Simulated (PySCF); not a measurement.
C₄H₁₀N, SMILES [CH2]C(C)(C)N, multiplicity 2.

Coordinates come from a B3LYP-D3(BJ)/def2-SVP optimisation. The isomer is the one that the SMILES or the coordinates give; other isomers of the formula were not compared. One conformer was computed; it need not be the lowest.

Calculation: SMD-ωB97X/6-31G* run with PySCF.

Solvation free energies are E(SMD) − E(gas) at the gas-phase geometry, for 1 M in both phases. In vacuum the dipole moment is 1.15 D.

Q: Estimate the solvation free energies in water, cyclohexanone, n-hexane. (The exact figures need the calculation; the answer reports its results.)

A: 
```json
[
 {"solvent": "water", "ΔG(solv) (kcal/mol)": "-2.3", "its non-electrostatic (CDS) part": "3.0", "dipole (D)": "1.59"},
 {"solvent": "cyclohexanone", "ΔG(solv) (kcal/mol)": "-3.7", "its non-electrostatic (CDS) part": "1.1", "dipole (D)": "1.53"},
 {"solvent": "n-hexane", "ΔG(solv) (kcal/mol)": "-2.4", "its non-electrostatic (CDS) part": "-0.6", "dipole (D)": "1.26"}
]
```
